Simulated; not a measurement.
Results of a calculation; reference values are marked as such.
Species: Ra4+. Configuration: [Hg] 6p4.

Code: a radial shooting solver on a logarithmic mesh with Libxc functionals. Model: Dirac Kohn-Sham, AM05, spin-unpolarised, spherical densities, finite nucleus; open shells are shared between the two j in proportion to 2j + 1; Fermi nuclear charge, rms radius 5.7211 fm.

Energy parts (hartree):
| part | energy |
|---|---|
| total | -25022.9596 |
| kinetic | 29933.4573 |
| electron-nucleus | -63860.0428 |
| Hartree | 9331.5901 |
| exchange-correlation | -427.9642 |

Orbitals (lengths in bohr, moments of r in powers of bohr):
orbital	occ.	eigenvalue (hartree)	<r^4>
1s1/2	2	-3816.978	2.482e-07
2s1/2	2	-702.0245	0.00003443
2p1/2	2	-676.6290	0.00001990
2p3/2	4	-563.7597	0.00003512
3s1/2	2	-175.1435	0.001230
3p1/2	2	-163.4833	0.001050
3p3/2	4	-137.7954	0.001590
3d3/2	4	-118.7922	0.001019
3d5/2	6	-113.4598	0.001151
4s1/2	2	-43.97354	0.02570
4p1/2	2	-38.77548	0.02646
4p3/2	4	-32.22685	0.03893
4d3/2	4	-23.79627	0.04223
4d5/2	6	-22.57898	0.04713
4f5/2	6	-11.53198	0.05611
4f7/2	8	-11.22919	0.05929
5s1/2	2	-10.23695	0.5071
5p1/2	2	-8.29528	0.6297
5p3/2	4	-6.84805	0.9422
5d3/2	4	-4.01706	1.788
5d5/2	6	-3.81016	2.022
5f5/2	0	-1.10309	21.77
5f7/2	0	-1.08599	23.21
6s1/2	2	-2.56973	12.11
6p1/2	1.33333	-2.01969	18.70
6p3/2	2.66667	-1.76948	27.52
7s1/2	0	-0.99894	206.7

The highest occupied level is 6p3/2 at -48.150 eV. Summed over all electrons, <r^2> = 45.28 bohr^2, which gives a Langevin (diamagnetic) susceptibility term of -35.9 x 10^-6 cm^3/mol. The density falls to 0.001 e/bohr^3 at r = 3.55 bohr.

Timing: the calculation behind this needed 0.2 s of wall time on one thread (processor not recorded).
